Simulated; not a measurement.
Cf83+, 15 electrons, occupied as [Ne] 3s2 3p3.

Method: scalar-relativistic Kohn-Sham, LB94 model potential, spin-polarised, spherical densities, finite nucleus; open shells are filled with parallel spins first (spin-orbit coupling, left out, can overturn this in heavy ions); Fermi nuclear charge, rms radius 5.84 fm (estimated from 0.836 A^(1/3) + 0.57 fm); computed with a radial shooting solver on a logarithmic mesh with Libxc functionals.

Energy parts (hartree):
part                   energy
kinetic            29992.6146
electron-nucleus  -54879.9602
Hartree             1720.3100
(The LB94 potential has no energy functional, so no total or exchange-correlation energy is given.)

Orbitals (lengths in bohr, moments of r in powers of bohr; r(90%) holds 90 % of the orbital's charge):
orbital  occ.  eigenvalue (hartree)      <r^2>  r(90%)
1s up       1             -5294.549  0.0002171  0.0231
1s down     1             -5294.520  0.0002171  0.0231
2s up       1             -1248.301   0.003157  0.0805
2s down     1             -1248.048   0.003160  0.0805
2p up       3             -1068.354   0.002900  0.0795
2p down     3             -1067.957   0.002904  0.0796
3s up       1             -500.2793    0.01828   0.185
3s down     1             -499.3519    0.01824   0.185
3p up       3             -448.9100    0.01933   0.192
3p down     0             -447.9600    0.01929   0.192
3d up       0             -416.8511    0.01535   0.176
3d down     0             -416.4687    0.01527   0.175
4s up       0             -265.8604    0.06348   0.335
4s down     0             -265.2324    0.06362   0.335

The highest occupied level is 3p up at -12215.5 eV. The density falls to 0.001 e/bohr^3 at r = 0.41 bohr.

Cost: the calculation behind this took 0.16 s (wall time) on one thread (processor not recorded).
